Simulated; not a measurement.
Geometry optimisation, RKS revPBE/6-31G.

The input (input.yaml):

```yaml
crystal:
  periodic: [false, false, false]
  atoms:
    - { symbol: C, position_ang: [-1.4548, -0.3088, -0.1344] }
    - { symbol: "N", position_ang: [-0.3051, 0.4705, -0.498] }
    - { symbol: Si, position_ang: [1.1494, 0.3305, 0.2763] }
    - { symbol: O, position_ang: [1.741, -1.2081, 0.0348] }
    - { symbol: F, position_ang: [2.2072, 1.3246, -0.4224] }
    - { symbol: Cl, position_ang: [1.0293, 0.6702, 2.2836] }
    - { symbol: H, position_ang: [-1.3154, -1.3442, -0.1946] }
    - { symbol: H, position_ang: [-1.8204, 0.0091, 0.8512] }
    - { symbol: H, position_ang: [-2.2979, -0.0031, -0.8125] }
    - { symbol: H, position_ang: [-0.5188, 1.4671, -0.4875] }
    - { symbol: H, position_ang: [1.651, -1.4648, -0.8758] }
basis:
  gaussian: { orbitals: "6-31G" }
hamiltonian:
  xc: revpbe
relax:
  f_tol: 0.015
  max_steps: 40
```

Launched with:

```bash
$ dft run input.yaml --threads 1 --pin off --max-ram 2048MiB --backend cpu --events-out ev --progress --plain --runs-dir out
```

Q: Where does it end, and by what steps?

A: The forces met the threshold. Limits of this set-up: no polarisation functions. After 13 steps the energy has fallen by 1.127 eV; Cl6 moved furthest, 0.49 Å.

| step | energy less start (eV) | largest force component (eV/Å) | accepted |
| --- | --- | --- | --- |
| 0 | 0.0000 | 2.650 | yes |
| 1 | -0.8835 | 1.392 | yes |
| 2 | -0.9756 | 2.353 | yes |
| 3 | -1.0972 | 0.431 | yes |
| 4 | -1.1148 | 0.238 | yes |
| 5 | -1.1194 | 0.185 | yes |
| 6 | -1.1210 | 0.202 | yes |
| 7 | -1.1240 | 0.075 | yes |
| 8 | -1.1252 | 0.033 | yes |
| 9 | -1.1261 | 0.042 | yes |
| 10 | -1.1265 | 0.039 | yes |
| 11 | -1.1267 | 0.025 | yes |
| 12 | -1.1268 | 0.015 | yes |
| 13 | -1.1268 | 0.006 | yes |

```xyz
11
Properties=species:S:1:pos:R:3
C -1.582 -0.242 -0.133
N -0.407 0.638 -0.322
Si 1.194 0.322 0.303
O 1.724 -1.289 0.006
F 2.190 1.503 -0.423
Cl 1.458 0.505 2.456
H -1.241 -1.273 0.050
H -2.213 0.071 0.719
H -2.198 -0.248 -1.049
H -0.606 1.576 -0.667
H 1.747 -1.621 -0.920
```

Whether the end is a true minimum wasn't checked by a vibrational analysis.

The run took 63 s on 1 thread of Arm Neoverse V2, with other jobs on the host, peak memory 0.23 GiB.
